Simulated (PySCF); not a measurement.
C4H12Ge, charge +1, doublet, geometry from GFN2-xTB (a state made from the parent by changing its charge; the spin is typed, not shown lowest); B3LYP/3-21G in PySCF.

Starting point, a job that works:

PySCF was given this input:
```python
from pyscf import gto, scf, dft

mol = gto.Mole()
mol.atom = '''
    Ge    1.220587    0.603514   -0.049335
    C    -0.200956   -0.463597    1.073594
    C    -1.431339   -0.740747    0.282943
    C    -1.305156   -1.849408   -0.741809
    C    -2.149528    0.490035   -0.244666
    H     2.483715    0.536203    0.746309
    H     1.240500   -0.182437   -1.332231
    H     0.660739    1.984513   -0.198040
    H    -0.358440    0.211866    1.915340
    H     0.327602   -1.362662    1.389131
    H    -2.107086   -1.150043    1.071728
    H    -0.711361   -1.502284   -1.592182
    H    -2.279388   -2.134615   -1.132880
    H    -0.821067   -2.730634   -0.327461
    H    -1.600340    0.885421   -1.104927
    H    -2.219877    1.268983    0.511655
    H    -3.151928    0.245530   -0.588106
'''
mol.basis = '3-21g'
mol.charge = 1
mol.spin = 1
mol.verbose = 3
mol.build()

mf = dft.UKS(mol)
mf.xc = 'b3lyp'
mf.kernel()
```

It converges to -2225.43540 Eh.

Edit:
```diff
 '''
-mol.basis = '3-21g'
+mol.basis = '3-2g1'
 mol.charge = 1
```

### Question
Predict the outcome of the edited job.

### Answer
The basis name is misspelt as 3-2g1. The run stops with an error: `pyscf.lib.exceptions.BasisNotFoundError: 3-2g1`.

Edit:
```diff
 mol.atom = '''
-    Ge    1.220587    0.603514   -0.049335
-    C    -0.200956   -0.463597    1.073594
-    C    -1.431339   -0.740747    0.282943
-    C    -1.305156   -1.849408   -0.741809
-    C    -2.149528    0.490035   -0.244666
-    H     2.483715    0.536203    0.746309
-    H     1.240500   -0.182437   -1.332231
-    H     0.660739    1.984513   -0.198040
-    H    -0.358440    0.211866    1.915340
-    H     0.327602   -1.362662    1.389131
-    H    -2.107086   -1.150043    1.071728
-    H    -0.711361   -1.502284   -1.592182
-    H    -2.279388   -2.134615   -1.132880
-    H    -0.821067   -2.730634   -0.327461
-    H    -1.600340    0.885421   -1.104927
-    H    -2.219877    1.268983    0.511655
-    H    -3.151928    0.245530   -0.588106
+Ge    2.30657607    1.14047680   -0.09322924
+C    -0.37975161   -0.87607183    2.02879882
+C    -2.70483800   -1.39980816    0.53468516
+C    -2.46638720   -3.49487509   -1.40181528
+C    -4.06201859    0.92603283   -0.46235186
+H     4.69354025    1.01327676    1.41032028
+H     2.34420486   -0.34475570   -2.51755084
+H     1.24861494    3.75018631   -0.37424151
+H    -0.67735349    0.40036911    3.61946873
+H     0.61907849   -2.57505838    2.62507792
+H    -3.98181471   -2.17326560    2.02527234
+H    -1.34427688   -2.83890625   -3.00878756
+H    -4.30741922   -4.03383824   -2.14083323
+H    -1.55159206   -5.16015026   -0.61881157
+H    -3.02420351    1.67320363   -2.08800938
+H    -4.19496017    2.39803120    0.96688835
+H    -5.95628002    0.46398362   -1.11135852
 '''
```

### Question
Predict the outcome of the edited job.

### Answer
Coordinates in bohr were typed where the program reads ångström. The run doesn't converge: `SCF not converged.`.

Edit:
```diff
 mol.atom = '''
-    Ge    1.220587    0.603514   -0.049335
-    C    -0.200956   -0.463597    1.073594
-    C    -1.431339   -0.740747    0.282943
-    C    -1.305156   -1.849408   -0.741809
-    C    -2.149528    0.490035   -0.244666
-    H     2.483715    0.536203    0.746309
-    H     1.240500   -0.182437   -1.332231
-    H     0.660739    1.984513   -0.198040
-    H    -0.358440    0.211866    1.915340
-    H     0.327602   -1.362662    1.389131
-    H    -2.107086   -1.150043    1.071728
-    H    -0.711361   -1.502284   -1.592182
-    H    -2.279388   -2.134615   -1.132880
-    H    -0.821067   -2.730634   -0.327461
-    H    -1.600340    0.885421   -1.104927
-    H    -2.219877    1.268983    0.511655
-    H    -3.151928    0.245530   -0.588106
+Ge    1.22058749    0.60351433   -0.04933479
+C    -0.20095590   -0.46359725    1.07359410
+C    -1.43133863   -0.74074658    0.28294320
+C    -1.30515590   -1.84940825   -0.74180870
+C    -2,14952767    0.49003547   -0.24466607
+H     2.48371454    0.53620297    0.74630935
+H     1.24049979   -0.18243686   -1.33223053
+H     0.66073857    1.98451313   -0.19804008
+H    -0.35844003    0.21186621    1.91534037
+H     0.32760223   -1.36266221    1.38913141
+H    -2.10708560   -1.15004263    1.07172797
+H    -0.71136069   -1.50228449   -1.59218181
+H    -2.27938809   -2.13461527   -1.13288016
+H    -0.82106716   -2.73063392   -0.32746098
+H    -1.60033958    0.88542123   -1.10492698
+H    -2.21987732    1.26898346    0.51165528
+H    -3.15192765    0.24552956   -0.58810560
 '''
```

### Question
What happens when this is run?

### Answer
A coordinate of atom 5 has a decimal comma. The run doesn't converge: `SCF not converged.`.

Edit:
```diff
 mol.charge = 1
-mol.spin = 1
 mol.build()
```

### Question
What does the program do after this edit?

### Answer
spin was left out for an open shell. The run stops with an error: `RuntimeError: Electron number 67 and spin 0 are not consistent`.
